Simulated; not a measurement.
The numbers below are computed, except where a source is named.
Cf XXXVI, 63 electrons, occupied as [Kr] 4d10 4f14 5s2 5p1 (the NIST ground configuration).

Level of theory: scalar-relativistic Kohn-Sham, SCAN, spin-polarised, spherical densities, finite nucleus; open shells are filled with parallel spins first (spin-orbit coupling, left out, can overturn this in heavy ions); meta-GGA in the generalised Kohn-Sham scheme; Fermi nuclear charge, rms radius 5.84 fm (estimated from 0.836 A^(1/3) + 0.57 fm) (a radial shooting solver on a logarithmic mesh with Libxc functionals).

Energy parts (eV):
total: -879896.81
kinetic: 1066743.50
electron-nucleus: -2182842.08
Hartree: 249438.82
exchange-correlation: -13237.04

Orbitals (lengths in bohr, moments of r in powers of bohr; <r^-3> diverges for s and p1/2):
\begin{tabular}{lrrrrr}
orbital & occ. & eigenvalue (eV) & <r^-3> & <r> & <r^4> \\ \hline
1s up & 1 & -136766.5 & - & 0.01240 & 1.390e-07 \\
1s down & 1 & -136766.1 & - & 0.01240 & 1.390e-07 \\
2s up & 1 & -27159.47 & - & 0.05195 & 0.00001836 \\
2s down & 1 & -27159.19 & - & 0.05195 & 0.00001836 \\
2p up & 3 & -22241.22 & 62550 & 0.04933 & 0.00001791 \\
2p down & 3 & -22240.81 & 62550 & 0.04933 & 0.00001791 \\
3s up & 1 & -7820.401 & - & 0.1340 & 0.0006411 \\
3s down & 1 & -7820.049 & - & 0.1340 & 0.0006411 \\
3p up & 3 & -6468.713 & 15630 & 0.1397 & 0.0008040 \\
3p down & 3 & -6468.334 & 15630 & 0.1397 & 0.0008039 \\
3d up & 5 & -5408.321 & 1631 & 0.1275 & 0.0006257 \\
3d down & 5 & -5407.902 & 1631 & 0.1275 & 0.0006257 \\
4s up & 1 & -2842.878 & - & 0.2863 & 0.01211 \\
4s down & 1 & -2842.474 & - & 0.2864 & 0.01211 \\
4p up & 3 & -2395.714 & 4358 & 0.3095 & 0.01697 \\
4p down & 3 & -2395.423 & 4355 & 0.3095 & 0.01693 \\
4d up & 5 & -1985.709 & 426.2 & 0.3177 & 0.02013 \\
4d down & 5 & -1985.192 & 426.3 & 0.3176 & 0.02005 \\
4f up & 7 & -1571.887 & 99.90 & 0.3041 & 0.01890 \\
4f down & 7 & -1571.155 & 100.0 & 0.3038 & 0.01878 \\
5s up & 1 & -1373.179 & - & 0.5449 & 0.1472 \\
5s down & 1 & -1367.251 & - & 0.5440 & 0.1464 \\
5p up & 1 & -1206.720 & 1453 & 0.5906 & 0.2051 \\
\end{tabular}

The highest occupied level is 5p up at -1206.7 eV. For comparison, the ionisation energy in NIST's Atomic Spectra Database is 1300 eV (theoretical). In exact Kohn-Sham theory the highest level is minus the ionisation energy, but local and semilocal functionals leave it too shallow, through self-interaction and a potential that decays too fast; potentials with the right tail come closer. The spin density at the nucleus is -67.6 e/bohr^3 (1s -13.0, 2s 6.5, 3s 24.3, 4s 51.0, 5s -136.4). The electron density at the nucleus is 1.149e+07 e/bohr^3 (large components only). The density falls to 0.001 e/bohr^3 at r = 1.24 bohr. Spin moment in Bohr magnetons: 1. Summed over all electrons, <r^2> = 4.923 bohr^2, which gives a Langevin (diamagnetic) susceptibility term of -3.9 x 10^-6 cm^3/mol.

Empty levels of this run are not shown, since the potential may be unsettled where no density lies.

Time and hardware: the calculation behind this needed 0.28 s of wall time on one thread (processor not recorded).
